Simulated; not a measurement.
The numbers below are computed, except where a source is named.
Species: neutral erbium. Configuration: [Xe] 4f12 6s1.5 5d0.5 (fractional occupations, a model configuration). Level of theory: Dirac Kohn-Sham, exchange-only LDA, spin-unpolarised, spherical densities, point nucleus; open shells fill j = l - 1/2 first (a radial shooting solver on a logarithmic mesh with Libxc functionals).

X-ray form factor f0, the Fourier transform of the density (f0(0) = 68):

| sin(theta)/lambda (1/angstrom) | f0 (electrons) |
|---|---|
| 0.05 | 66.683 |
| 0.1 | 63.831 |
| 0.15 | 60.534 |
| 0.2 | 57.076 |
| 0.25 | 53.570 |
| 0.3 | 50.146 |
| 0.4 | 43.933 |
| 0.5 | 38.728 |
| 0.6 | 34.375 |
| 0.8 | 27.520 |
| 1 | 22.609 |
| 1.25 | 18.615 |
| 1.5 | 16.113 |
| 2 | 12.606 |

Time and hardware: the run behind this needed 0.42 s of wall time on one thread (processor not recorded).
